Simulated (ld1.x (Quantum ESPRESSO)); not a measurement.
## Debugging a pseudopotential input (Cu, ld1.x (Quantum ESPRESSO) 7.5)

Command:

```bash
ld1.x < Cu.in > Cu.out
```

Input:

```
&input
   title='Cu', zed=29., rel=2, dft='PBESOL', iswitch=3,
   config='[Ar] 3d8 4s0 4p0', rel_dist='average',
   nld=5, rlderiv=1.95, eminld=-14.0, emaxld=5.0, deld=0.04
 /
 &inputp
   pseudotype=3, lpaw=.true., tm=.true., lloc=-1, rcloc=1.00,
   nlcc=.true., new_core_ps=.true.,
   which_augfun='PSQ', rmatch_augfun_nc=.true.,
   file_pseudopw='Cu.UPF', file_wfcaegen='ae.wfc', file_wfcncgen='nc.wfc', file_beta='beta', file_chi='chi', file_wfcusgen='us.wfc'
 /
6
3S  1  0   2.00   0.00  0.95  1.00  0.0
4S  2  0   0.00   0.00  0.95  1.00  0.0
3P  2  1   6.00   0.00  1.15  1.40  0.0
4P  3  1   0.00   0.00  1.15  1.40  0.0
3D  3  2   8.00   0.00  15.0  15.0  0.0
3D  3  2   0.00  -2.20  1.45  1.80  0.0
 &test
   configts(1)='3s2 3p6 3d8 4s0 4p0'
 /
```

This is an input that runs to its end, with one change: radius of 3D set to 15.0 bohr. The unchanged file is no sound one. The ghost test of this file was not conclusive.

Task: How does the run end?

Result: The program stops during the generation: "compute_chi: phi_in too large before r_c".

```

     Wfc 3D LC norm =  0.99970483 SC norm =  0.00029517 missing -0.00000000
     Speed at rcutus      0.000 a.u.,  v/c =  0.000000,  (v/c)^2 = -0.00000000

     Wfc 3D LC norm =  0.99970721 SC norm =  0.00029279 missing  0.00000000
     Speed at rcutus      0.000 a.u.,  v/c =  0.000000,  (v/c)^2 = -0.00000000
      Wfc-us  3S rcutus= 1.008  Estimated cut-off energy=    51.37 Ry
      Wfc-us  4S rcutus= 1.008  Estimated cut-off energy=    99.52 Ry
      Wfc-us  3P rcutus= 1.395  Estimated cut-off energy=    44.43 Ry
      Wfc-us  3P rcutus= 1.395  Estimated cut-off energy=    44.33 Ry
      Wfc-us  4P rcutus= 1.395  Estimated cut-off energy=    84.90 Ry
      Wfc-us  4P rcutus= 1.395  Estimated cut-off energy=    84.70 Ry
      Wfc-us  3D rcutus= 1.791  Estimated cut-off energy=    66.74 Ry

 %%%%%%%%%%%%%%%%%%%%%%%%%%%%%%%%%%%%%%%%%%%%%%%%%%%%%%%%%%%%%%%%%%%%%%%%%%%%%%
     Error in routine compute_chi (1):
     phi_in too large before r_c
 %%%%%%%%%%%%%%%%%%%%%%%%%%%%%%%%%%%%%%%%%%%%%%%%%%%%%%%%%%%%%%%%%%%%%%%%%%%%%%

     stopping ...
```

Of two timed runs behind this (1 unconverged or failed), the shorter lasted 0.71 s of wall time and the longer 3.7 s, on one thread (processor not recorded).
